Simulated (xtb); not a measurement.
The xtb input:
```
$ xtb mol.xyz --gfn 2 --chrg 1 --json

# file mol.xyz
5

P      0.00000000     0.00000000    -0.00000000
H     -0.74072552    -0.84327030    -0.79402376
H      0.31759659    -0.63856403     1.17542384
H     -0.73217177     1.13050142     0.27594176
H      1.15530070     0.35133291    -0.65734185
```

What partial charges in atom order does GFN2-xTB (xtb) give?

P1 0.42, H2 0.14, H3 0.14, H4 0.14, H5 0.14

Give the HOMO-LUMO gap at the level GFN2-xTB.

8.49 eV

Estimate the total energy that GFN2-xTB returns for this input.

-4.0782 Eh
